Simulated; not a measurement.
Ionisation ladder of antimony, from Sb to Sb21+. Each ion is in the ground configuration listed by NIST, and IE = E(next ion) - E(this ion). Method: Dirac Kohn-Sham, exchange-only PBE, spin-unpolarised, spherical densities, finite nucleus; open shells fill j = l - 1/2 first; Fermi nuclear charge, rms radius 4.6802 fm; computed with a radial shooting solver on a logarithmic mesh with Libxc functionals.

| species | configuration | E (hartree) | IE, Delta-SCF (eV) | -e(HOMO) (eV) | HOMO | <r> HOMO (bohr) | IE, NIST (eV) | kind | error (eV) |
|---|---|---|---|---|---|---|---|---|---|
| Sb | [Kr] 4d10 5s2 5p3 | -6480.63227 | 7.170 | 3.782 | 5p3/2 | 3.07 | 8.608 | exp. | -1.439 |
| Sb+ | [Kr] 4d10 5s2 5p2 | -6480.36879 | 15.532 | 11.466 | 5p1/2 | 2.66 | 16.63 | exp. | -1.094 |
| Sb2+ | [Kr] 4d10 5s2 5p1 | -6479.79800 | 24.222 | 19.744 | 5p1/2 | 2.48 | 25.324 | exp. | -1.102 |
| Sb3+ | [Kr] 4d10 5s2 | -6478.90786 | 43.454 | 37.992 | 5s1/2 | 2.04 | 43.80 | exp. | -0.350 |
| Sb4+ | [Kr] 4d10 5s1 | -6477.31095 | 54.758 | 49.013 | 5s1/2 | 1.97 | 55.0 | semi-emp. | -0.242 |
| Sb5+ | [Kr] 4d10 | -6475.29865 | 97.760 | 87.663 | 4d5/2 | 1.01 | 99.51 | exp. | -1.750 |
| Sb6+ | [Kr] 4d9 | -6471.70603 | 118.61 | 108.02 | 4d5/2 | 0.982 | 117 | theory | +1.6 |
| Sb7+ | [Kr] 4d8 | -6467.34715 | 140.39 | 129.35 | 4d5/2 | 0.957 | 139 | theory | +1.4 |
| Sb8+ | [Kr] 4d7 | -6462.18781 | 163.04 | 151.58 | 4d5/2 | 0.934 | 162 | theory | +1.0 |
| Sb9+ | [Kr] 4d6 | -6456.19603 | 186.52 | 174.65 | 4d5/2 | 0.913 | 185 | theory | +1.5 |
| Sb10+ | [Kr] 4d5 | -6449.34162 | 210.77 | 198.52 | 4d5/2 | 0.893 | 214 | theory | -3.2 |
| Sb11+ | [Kr] 4d4 | -6441.59582 | 237.62 | 224.91 | 4d3/2 | 0.868 | 238 | theory | -0.4 |
| Sb12+ | [Kr] 4d3 | -6432.86332 | 263.52 | 250.45 | 4d3/2 | 0.851 | 265 | theory | -1.5 |
| Sb13+ | [Kr] 4d2 | -6423.17906 | 290.12 | 276.71 | 4d3/2 | 0.835 | 292 | theory | -1.9 |
| Sb14+ | [Kr] 4d1 | -6412.51732 | 317.39 | 303.65 | 4d3/2 | 0.820 | 317 | theory | +0.4 |
| Sb15+ | [Kr] | -6400.85327 | 419.13 | 404.49 | 4p3/2 | 0.769 | 420 | theory | -0.9 |
| Sb16+ | [Ar] 3d10 4s2 4p5 | -6385.45043 | 448.70 | 433.85 | 4p3/2 | 0.759 | 447 | theory | +1.7 |
| Sb17+ | [Ar] 3d10 4s2 4p4 | -6368.96095 | 478.68 | 463.63 | 4p3/2 | 0.751 | 479 | theory | -0.3 |
| Sb18+ | [Ar] 3d10 4s2 4p3 | -6351.36968 | 509.04 | 493.80 | 4p3/2 | 0.742 | 510 | theory | -1.0 |
| Sb19+ | [Ar] 3d10 4s2 4p2 | -6332.66270 | 552.67 | 536.89 | 4p1/2 | 0.717 | 552 | theory | +0.7 |
| Sb20+ | [Ar] 3d10 4s2 4p1 | -6312.35242 | 584.45 | 568.50 | 4p1/2 | 0.709 | 584 | theory | +0.4 |
| Sb21+ | [Ar] 3d10 4s2 | -6290.87439 | 662.55 | 646.18 | 4s1/2 | 0.692 | 657 | theory | +5.5 |

Reference values: NIST Atomic Spectra Database (exp. = measured, semi-emp. = semi-empirical, theory = theoretical value adopted there). Errors are taken from the NIST values before rounding. The ionisation energy per charge of the ion left behind rises most, in proportion, at Sb5+ ([Kr] 4d10), from 10.952 to 16.293 eV. Against the entries that are not theoretical the mean signed error is -5.1 % and the largest -16.7 %. Spin polarisation and multiplet splitting are left out, so open shells lie too high by an amount that depends on their filling.

Beside tabulated values, note that spin-unpolarised runs miss the spin-polarisation part of the exchange energy of open shells.

Run times: 23 timed runs behind this took 0.08 to 0.14 s of wall time each (median 0.11 s), on one thread (processor not recorded).
